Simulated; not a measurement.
Total energies of cis-TiF2(malonaldehydate)2 (C6H6F2O4Ti) from the program at PBE0-D4/def2-SVP, gas phase (1 Eh = 27.2114 eV = 2625.5 kJ/mol). The reference geometry is relaxed at PBE-D4/def2-SVP.

```csv
state,geometry,energy (Eh)
charge 0 singlet,reference,-1580.92881
charge 1 doublet,reference,-1580.59446
charge -1 doublet,reference,-1580.97404
free Ti atom (triplet),–,-849.03272
free F atom (doublet),–,-99.54906
free O atom (triplet),–,-74.92490
free C atom (triplet),–,-37.76066
free H atom (doublet),–,-0.50029
```

Question: Work out the vertical ionisation energy to the doublet.

Answer: E(charge 1 doublet) − E(charge 0 singlet) = -1580.59446 − (-1580.92881) = 0.33435 Eh = 9.10 eV. For comparison, −ε of the highest occupied level is 7.44 eV at this level, 1.66 eV less.

Question: Work out the vertical electron affinity, to the doublet.

Answer: E(charge 0 singlet) − E(charge -1 doublet) = -1580.92881 − (-1580.97404) = 0.04523 Eh = 1.23 eV. The basis lacks diffuse functions, which makes affinities too small.

Question: Give the fundamental gap IE − EA, the Mulliken electronegativity (IE + EA)/2 and the hardness (IE − EA)/2.

Answer: From the values in Eh: IE − EA = 0.33435 − 0.04523 = 0.28912 Eh = 7.87 eV; (IE + EA)/2 = 5.16 eV; (IE − EA)/2 = 3.93 eV. The HOMO–LUMO gap of the same run is 4.63 eV, 3.24 eV smaller than the fundamental gap.

Question: What is the binding energy per atom against free atoms?

Answer: Atoms: 1 × (-849.03272) + 2 × (-99.54906) + 4 × (-74.92490) + 6 × (-37.76066) + 6 × (-0.50029) = -1577.39614 Eh. Binding: -1577.39614 − (-1580.92881) = 3.53267 Eh = 96.13 eV, or 5.06 eV for each of 19 atoms (no zero-point energy, no counterpoise term).

At PBE0-D4/def2-SVP the highest occupied level of the charge -1 doublet lies above zero (up to 0.47 eV). By energy differences its removal costs 1.23 eV (vertical, to the charge 0 singlet, at PBE0-D4/def2-SVP); self-interaction error and the lack of diffuse functions both raise the level.

Cost: 3 timed runs behind this (PBE0-D4/def2-SVP single point; inputs of 19 atoms) took 9.5 to 39 s of wall time each, on 4 threads of Arm Neoverse V1. Launch command: `dft run in.yaml --threads 4 --pin off --events-out ev --progress --plain --max-ram 6963MiB`. The hosts were shared with other jobs. The program was a development build.
